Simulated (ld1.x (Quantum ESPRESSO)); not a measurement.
## Cutoff test, H, TM

| Property | Result |
| --- | --- |
| Element | H (Z = 1) |
| Generator | ld1.x (Quantum ESPRESSO) 7.5 |
| Type | norm-conserving Troullier–Martins (Kleinman–Bylander form) |
| Functional | LDA (PZ) |
| Relativity | scalar-relativistic |
| Frozen core | none |
| Valence charge | 1 |
| Reference configuration | 1s1 |
| Partial waves | 2p channel at 0.25 Ry: rc 0.75 bohr; 1s (bound): rc 1.00 bohr |
| Local potential | the s channel |
| Core correction | none |

The pseudo-atom Hamiltonian at the reference potential is diagonalised in spherical Bessel functions j_l(qr) that vanish at 20 bohr, with q² up to the cutoff. All-electron valence levels (Ry): 1s -0.4673.

**Question.** How do the lowest levels (Ry) of each channel move with the cutoff, and are there ghosts?

**Answer.**

| cutoff (Ry) | p #1 | s #1 | s #2 | d #1 | d #2 | f #1 | f #2 | Σ f·Δε (mRy) |
| --- | --- | --- | --- | --- | --- | --- | --- | --- |
| 8 | 0.0306 | -0.4135 | 0.0150 | 0.0775 | 0.1862 | 0.1194 | 0.2598 | 53.8 |
| 12 | 0.0305 | -0.4356 | 0.0139 | 0.0775 | 0.1862 | 0.1194 | 0.2598 | 31.7 |
| 21 | 0.0305 | -0.4558 | 0.0129 | 0.0775 | 0.1862 | 0.1194 | 0.2598 | 11.6 |
| 30 | 0.0305 | -0.4623 | 0.0126 | 0.0775 | 0.1862 | 0.1194 | 0.2598 | 5.0 |
| 45 | 0.0305 | -0.4664 | 0.0124 | 0.0775 | 0.1862 | 0.1194 | 0.2598 | 0.9 |
| 55 | 0.0305 | -0.4671 | 0.0123 | 0.0775 | 0.1862 | 0.1194 | 0.2598 | 0.3 |
| 400 | 0.0305 | -0.4673 | 0.0123 | 0.0775 | 0.1862 | 0.1194 | 0.2598 | 0.0 |

Result: no extra level below or beside the all-electron valence levels (p, s, d, f tested); 10 mRy is reached at 25 Ry and 1 mRy at 45 Ry.

Time and hardware: the calculation behind this needed 0.31 s on one thread (processor not recorded).
